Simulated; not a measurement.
Consider the substitution at a C–O bond: `C=CCOC(C)=O` + CH₃NH₂ → `CNC(C)=O` + `C=CCO`.

Gas-phase electronic energies from the program, PBE0-D4/def2-TZVP geometries. CBS: MP2 limit from def2 TZ/QZ plus the TZ coupled-cluster correction, frozen cores. DFT in def2-TZVPP. B3LYP here is the variant with VWN-RPA as its local correlation; programs differ in this. Each species was taken in one conformer, which may not be the lowest.

```json
{"level": "B3LYP-D4", "ΔE (kJ/mol)": "-11.9"}
{"level": "PBE0", "ΔE (kJ/mol)": "-16.0"}
{"level": "HF/def2-QZVPP", "ΔE (kJ/mol)": "-5.0"}
{"level": "CCSD/CBS(def2)", "ΔE (kJ/mol)": "-8.9"}
```

What does CCSD(T)/CBS give? (Estimate.)

The calculation gave: -8.4 kJ/mol. The listed levels differ from it by -3.5, -7.6, 3.4, -0.5 kJ/mol.

Largest T1 diagnostic among the species: 0.014.

CCSD(T)/CBS has its own doubt, a few kJ/mol and more with outer-core shells, so smaller differences from it don't rank the levels.

Wall-clock times of runs on species here: PBE0-D4/def2-TZVP vibrational analysis (2 runs), 25 to 60 s each. They ran on 2 to 4 threads of Arm Neoverse V1 (where recorded). Some shared hosts; development build.
